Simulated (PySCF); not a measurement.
Match the calculated data to a structure.

All candidates are C3H14O2Si3.

| technique | computed result |
| --- | --- |
| 1H NMR | chemical shifts (computed TMS as zero) by class: 5.79 (1 H), 4.16 (1 H), 4.11 (1 H), 3.91 (1 H), 3.88 (1 H), 3.31 (1 H), 2.99 (1 H), 1.77 (1 H), 1.33 (3 H), 0.45 (3 H) ppm [GIAO PBE0/pcSseg-1] |
| 13C NMR | chemical shifts (computed TMS as zero) by class: 59.0 (1 C), 20.4 (1 C), -8.0 (1 C) ppm [GIAO PBE0/pcSseg-1] |
| Dipole | 1.88 D [PBE0/pcSseg-1] |
| NMR, other nuclei | isotropic shieldings of nuclei other than C and H, by class: 271 (1 O), 288 (1 O), 352 (1 Si), 425 (1 Si), 491 (1 Si) ppm [GIAO PBE0/pcSseg-1] |
| Rotational structure | rotational constants A, B, C: 1.953, 0.524, 0.496 GHz [GFN2-xTB] |

Gas-phase values; electronic properties from PySCF, density fitting. Levels stand in brackets. One conformer (not necessarily the lowest) at the GFN2-xTB geometry, without solvent, vibrations or thermal averaging. NMR classes are plain means over equivalent atoms (diastereotopic ones count apart unless rotation or inversion swaps them), as if these changed places fast.

Question: Which candidate is it?
A. `CCO[Si@@H](O)[SiH2][SiH2]C`
B. `C[Si@@H]([SiH3])COCO[SiH3]`
C. `COCO[SiH2]C([SiH3])[SiH3]`

Answer: A. It is `CCO[Si@@H](O)[SiH2][SiH2]C`. Numbering: `[CH3:1][CH2:2][O:3][Si@@H:4]([OH:5])[SiH2:6][SiH2:7][CH3:8]`. Its formula, C3H14O2Si3, gives 0 degrees of unsaturation, so no ring and no π bond. 3 carbons fall into 3 classes; from least to most shielded: sp3 carbon bound to oxygen [C2] (59.0 ppm), methyl carbon [C1] (20.4 ppm), Si-methyl carbon [C8] (-8.0 ppm). Hydrogen classes from least to most shielded: 1 H on an oxygen-bound silicon, Si4 (5.79 ppm), 1 H on an SiH2 silicon, Si7 (4.16 ppm), 1 H on an SiH2 silicon, Si7 (4.11 ppm), 1 H on an sp3 carbon bound to oxygen, C2 (3.91 ppm), 1 H on an sp3 carbon bound to oxygen, C2 (3.88 ppm), 1 H on an SiH2 silicon, Si6 (3.31 ppm), 1 H on an SiH2 silicon, Si6 (2.99 ppm), 1 H on a silanol oxygen, O5 (1.77 ppm), 3 H on a methyl carbon, C1 (1.33 ppm, a mean of values up to 0.5 ppm apart in this geometry), 3 H on an Si-methyl carbon, C8 (0.45 ppm, a mean of values up to 0.8 ppm apart in this geometry). The other shieldings belong to: 271 ppm, silyl ether oxygen [O3]; 288 ppm, silanol oxygen [O5]; 352 ppm, oxygen-bound silicon [Si4]; 425 ppm, SiH2 silicon [Si7]; 491 ppm, SiH2 silicon [Si6]. The optimised geometry has point group C1 and is an asymmetric top.

The others, at the same levels:
- `COCO[SiH2]C([SiH3])[SiH3]` fails: its computed 13C shifts are 94.7 (1 C), 56.5 (1 C), -15.1 (1 C) ppm, 1H shifts are 5.05 (2 H), 4.92 (2 H), 4.02 (6 H), 3.58 (3 H), -0.44 (1 H) ppm and rotational constant A is 2.057 GHz (against 1.953 GHz).
- `C[Si@@H]([SiH3])COCO[SiH3]` fails: its computed 13C shifts are 96.4 (1 C), 60.1 (1 C), -5.6 (1 C) ppm, 1H shifts are 5.14 (1 H), 4.89 (3 H), 4.67 (1 H), 4.62 (1 H), 4.43 (1 H), 3.39 (3 H), 2.70 (1 H), 0.21 (3 H) ppm and rotational constant A is 2.374 GHz (against 1.953 GHz).

Each candidate is one conformer, not necessarily the lowest. The conformers computed, where there is a choice (atom-mapped SMILES and torsion angles):
- `[CH3:1][O:2][CH2:3][O:4][SiH2:5][CH:6]([SiH3:7])[SiH3:8]`: C1–O2–C3–O4 -69°, O2–C3–O4–Si5 -50°, C3–O4–Si5–C6 -177°, O4–Si5–C6–Si7 -178°
- `[CH3:1][Si@@H:2]([SiH3:3])[CH2:4][O:5][CH2:6][O:7][SiH3:8]`: C1–Si2–C4–O5 -152°, Si2–C4–O5–C6 -179°, C4–O5–C6–O7 67°, O5–C6–O7–Si8 169°

The conformers of `CCO[Si@@H](O)[SiH2][SiH2]C` aren't listed.

Timing: 3 timed runs behind this (PBE0/pcSseg-1 NMR shielding; inputs of 22 atoms) took 88 s to 1.8 min of wall time each, on one thread of Arm Neoverse N1 or Intel Xeon at 2.7 GHz. The hosts were shared with other jobs.
